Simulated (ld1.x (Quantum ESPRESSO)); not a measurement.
# Building the TM semilocal potential for carbon (C) (PBE, scalar-relativistic).

carbon (C), norm-conserving Troullier–Martins (semilocal form), made with ld1.x (Quantum ESPRESSO) 7.5 (PBE, scalar-relativistic). Core none, reference 1s2 2s2 2p1 (charge +1). Waves: 1s (bound): rc 0.30 bohr; 2p (bound): rc 2.15 bohr; 3d channel at 0.45 Ry: rc 2.35 bohr. Local part: the d channel. Core correction: none.

Occupied shells without a wave of their own: 2s. They enter only through the test configuration that unscreens the potential.

All-electron outer shells of the reference configuration (PBE, scalar-relativistic, ld1.x):

```
shell  level (eV)  outermost node (bohr)  outermost maximum (bohr)
   1s     -288.39                      –                      0.17
   2s      -25.76                   0.38                      1.17
   2p      -17.00                      –                      1.11
```

Question: Tests: 1s2 2s2 2p2; 1s2 2s2 2p0; 1s2 2s1 2p0; 1s2 2s2 2p1.5; 1s2 2s0 2p4; 1s2 2s0 2p0; 1s1 2s2 2p2. Which has the largest error in its energy relative to the reference configuration, and how large is it?

Answer: 1s1 2s2 2p2, with -1662 meV (all-electron minus pseudo) on +293.52 eV.

A Bessel basis up to 400 Ry misses an occupied level by 0.35 Ry, so cutoffs and ghosts were not judged.

Run time: the run behind this took 0.95 s (wall time) on one thread (processor not recorded).
